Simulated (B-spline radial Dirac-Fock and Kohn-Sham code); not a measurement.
**5d5/2 photoionisation of Cf³⁺ near threshold**

System: the Cf³⁺ ion, [Rn] 5f9. The computed 5d5/2 threshold is 164.6 eV; without correlation, outer thresholds are uncertain by 1 to 2 eV. With an open shell the threshold is an average over the terms of the final ion.

Input file task.json (cfg lists n, l and occupation; rrms is the nuclear radius in fm):

```json
{"items": [{
  "Z": 98,
  "q": 3,
  "cfg": [[1, 0, 2], [2, 0, 2], [2, 1, 6], [3, 0, 2], [3, 1, 6], [3, 2, 10], [4, 0, 2], [4, 1, 6], [4, 2, 10], [4, 3, 14], [5, 0, 2], [5, 1, 6], [5, 2, 10], [5, 3, 9], [6, 0, 2], [6, 1, 6]],
  "A": 251,
  "rrms": 5.8435,
  "do": ["binding", "quiet", "photo", "scan"],
  "hv": [36.8, 36.9, 40.81, 60, 237.0, 1000, 2984.4, 3070.0, 3360.0, 15000, 17479.3, 30000, 43400.0, 46800.0, 80000, 97200.0]
}]}
```

Launch: `python xray_run.py task.json out`

These are calculated numbers from a radial B-spline solver; the model is independent-particle photoionisation in a Dirac-Hartree-Slater potential with a Latter tail, all multipoles, thresholds from Dirac-Fock ΔSCF. Interchannel coupling and autoionising resonances are not included, so magnitudes near threshold are approximate.

```csv
kinetic energy (eV),σ (Mb),β
1.5,1.47,0.09
1.9,1.46,0.15
2.3,1.45,0.23
2.9,1.44,0.31
3.7,1.42,0.40
4.6,1.39,0.50
5.7,1.36,0.61
7.2,1.32,0.73
9.0,1.27,0.87
11.2,1.21,1.01
14.0,1.14,1.16
17.5,1.05,1.31
21.9,0.936,1.46
27.4,0.812,1.60
34.2,0.682,1.70
42.8,0.553,1.74
53.5,0.434,1.67
66.9,0.331,1.45
83.7,0.252,1.01
104.7,0.198,0.38
130.9,0.168,-0.27
163.6,0.158,-0.65
204.6,0.158,-0.66
255.8,0.162,-0.44
319.9,0.163,-0.13
400.0,0.159,0.19
```

The cross section has a minimum of 0.16 Mb near 164 eV kinetic energy, a Cooper minimum, where a dipole matrix element changes sign; it needs a radial node in the bound orbital. It is largest at the lowest energy, 1.47 Mb. β ranges from -0.66 (at 204.6 eV) to 1.74.
